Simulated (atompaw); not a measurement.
PBE PAW (atompaw) dataset for Zr, scalar-relativistic all-electron reference.

```
Element                 : Zr
Generator               : atompaw 4.2.0.5
Type                    : PAW
Functional              : PBE
Relativity              : scalar-relativistic
Frozen core             : [Kr]
Valence charge          : 4
Reference configuration : 4d2 5s1 5p0 (charge +1)
Partial waves           : 5s (bound): rc 3.00 bohr; 5s channel at 1.8 Ry: rc 3.00 bohr; 5p (bound, empty): rc 3.00 bohr; 5p channel at 3.2 Ry: rc 3.00 bohr; 4d (bound): rc 2.75 bohr; 4d channel at 0.35 Ry: rc 3.00 bohr
Local potential         : troulliermartins scheme with l = 3 at -0.5 Ry, radius 2.25 bohr
Core correction         : smooth core density matched at 1.80 bohr
Augmentation charge     : sinc compensation charge, radius 2.70 bohr; PAW radius 3.00 bohr; waves and projectors: custom rrkj vanderbiltortho
```

All-electron outer shells of the reference configuration (PBE, scalar-relativistic, ld1.x):

| shell | level (eV) | outermost node (bohr) | outermost maximum (bohr) |
| --- | --- | --- | --- |
| 4p | -39.14 | 0.56 | 1.17 |
| 4d | -9.98 | 0.58 | 1.59 |
| 5s | -9.94 | 1.46 | 3.00 |
| 5p | -6.26 | 1.68 | 3.71 |

Does the generator finish with these settings?

No. atompaw 4.2.0.5 stopped with "atompaw: The overlap operator has at least one negative eigenvalue!": the overlap operator built from these waves and projectors is not positive definite.

The atompaw run behind this lasted 4.1 s of wall time on one thread (processor not recorded).
